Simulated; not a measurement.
Reactions of C₅H₈O, SMILES `C=CCOC=C`.

Computed with an electronic-structure code on PBE0-D4/def2-TZVP structures; ΔE is electronic, products minus reactants. CCSD(T)/CBS is the MP2 limit (def2-TZVPP, def2-QZVPP) plus CCSD(T) − MP2 in def2-TZVPP, frozen cores. This one scheme is used for every species. Functionals use def2-TZVPP. For Ge outer-core shells are correlated without core-valence functions, which leaves a few kJ/mol of doubt a bond. Scalar relativity is left out up to krypton. One conformer a species, not always the lowest.

| reaction | PBE-D4 (kcal/mol) | CCSD/CBS(def2) (kcal/mol) | ωB97M-V (kcal/mol) | ωB97X-V (kcal/mol) |
| --- | --- | --- | --- | --- |
| `C=CCOC=C` + `N[SiH2][AlH2]` → `C=CN[SiH2][AlH2]` + `C=COC` | -16.4 | -8.0 | -12.9 | -12.2 |
| `C=CCOC=C` → `CC(=O)C1CC1` | -24.6 | -21.4 | -23.8 | -26.5 |
| `C=CCOC=C` + `CC[SiH3]` → `C=CCC[SiH3]` + `C=CCO` | -1.5 | -4.2 | -2.6 | -2.1 |
| `C=CCOC=C` + `[NH2][GeH3]` → `C=C[NH][GeH3]` + `C=CCO` | -2.6 | -2.2 | -1.6 | -1.6 |
| `C=CCOC=C` → `C=C(C)C(C)=O` | -29.2 | -27.9 | -28.5 | -29.3 |
| `C=CCOC=C` + `BN` → `BNCOC=C` + `C=C` | 5.6 | 5.3 | 5.3 | 5.0 |
| `C=CCOC=C` → `C#CCOCC` | 18.2 | 14.5 | 15.8 | 15.7 |

(1) Give the CCSD(T)/CBS values in the same order. (Best estimate.)

Largest T1 diagnostic: 0.016, for `C=CN[SiH2][AlH2]`.

Answers

(1) The program gave: -10.0, -21.3, -4.0, -2.0, -28.3, 5.4, 15.0 kcal/mol.

Wall-clock times of runs on species here (6 to 15 atoms): PBE-D4/def2-TZVPP single point (15 runs), 0.65 to 3.6 s each; CCSD(T)/def2-TZVPP single point (15 runs), 2.1 s to 19 min each. They ran on 2 to 4 threads of various AMD EPYC, Arm Neoverse and Intel Xeon processors (where recorded). Some hosts were shared, so the times are rough. The program was a development build.
